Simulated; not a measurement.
cis-ReMe(CO)4(PMe2Ph) (C13H14O4PRe), relaxed as a singlet with RKS r2SCAN-D4/def2-SVP, starting from the GFN2-xTB geometry. Force threshold 0.03 eV/Å.

In the def2 sets Re takes a core potential; there is no spin–orbit coupling. The restricted singlet is unstable towards broken spin symmetry in Hartree–Fock (as tested in another run); at r2SCAN-D4/def2-SVP this wasn't settled.

Start:

```xyz
33

C     2.0204   -2.4219   -1.2948
C    -1.8281   -1.9930    0.5714
C     2.0496    0.8195   -0.4089
C     1.0496    0.2013    2.1720
C    -0.6343    1.4423    0.2268
C    -1.8525    1.2098   -0.3993
C    -2.7724    2.2327   -0.5491
C    -2.4820    3.4997   -0.0748
C    -1.2676    3.7410    0.5479
C    -0.3478    2.7209    0.6981
C    -0.4391   -4.0135   -0.9750
C     0.8526   -2.9228    1.2446
C    -0.5189   -1.4411   -2.0830
O    -2.8342   -1.9074    1.1113
O    -0.6022   -5.0734   -1.3755
O     1.5178   -3.3228    2.0832
O    -0.6176   -0.9868   -3.1271
P     0.5835    0.0926    0.4051
Re   -0.0775   -2.2022   -0.3261
H     2.8259   -2.3042   -0.5642
H     2.2005   -1.6842   -2.0806
H     2.1641   -3.4025   -1.7537
H     2.2656    1.8021    0.0095
H     2.9009    0.1571   -0.2594
H     1.8543    0.9105   -1.4771
H     1.8868   -0.4736    2.3520
H     1.3380    1.2170    2.4388
H     0.2036   -0.1128    2.7835
H    -2.0834    0.2202   -0.7720
H    -3.7158    2.0375   -1.0365
H    -3.1982    4.2994   -0.1895
H    -1.0364    4.7292    0.9177
H     0.5947    2.9292    1.1846
```

```tsv
step	energy (eV)	largest force component (eV/Å)	SCF passes
1	-33290.5797	1.620	27
2	-33290.6953	0.216	23
3	-33290.7129	0.155	23
4	-33290.7173	0.067	23
5	-33290.7184	0.045	24
6	-33290.7187	0.081	23
7	-33290.7192	0.027	25
```

Force components are those of the run's own axes.

End:

```xyz
33

C     2.035   -2.375   -1.264
C    -1.820   -2.024    0.526
C     2.070    0.795   -0.434
C     1.063    0.182    2.180
C    -0.640    1.436    0.224
C    -1.875    1.208   -0.401
C    -2.799    2.247   -0.549
C    -2.501    3.525   -0.072
C    -1.273    3.764    0.554
C    -0.349    2.728    0.700
C    -0.448   -4.023   -0.960
C     0.886   -2.937    1.264
C    -0.514   -1.448   -2.117
O    -2.854   -1.926    1.040
O    -0.657   -5.090   -1.347
O     1.534   -3.340    2.129
O    -0.661   -1.008   -3.172
P     0.601    0.088    0.406
Re   -0.057   -2.206   -0.329
H     2.835   -2.253   -0.515
H     2.202   -1.624   -2.053
H     2.175   -3.366   -1.723
H     2.317    1.789   -0.031
H     2.926    0.118   -0.301
H     1.862    0.881   -1.510
H     1.907   -0.500    2.366
H     1.354    1.201    2.475
H     0.209   -0.144    2.791
H    -2.120    0.211   -0.772
H    -3.758    2.051   -1.038
H    -3.225    4.338   -0.185
H    -1.032    4.763    0.930
H     0.608    2.938    1.190
```

By distances, no bond broke or formed. The bond that changes most is C13–Re19, from 1.96 to 1.99 Å (atoms count from 1).

No frequencies were taken in this run, so the end may be a saddle point.

It took 48 s on 2 threads of AMD EPYC 7R13 on a shared host and a share (18 GiB) of an NVIDIA H100 80GB HBM3, peak host memory 1.1 GiB.
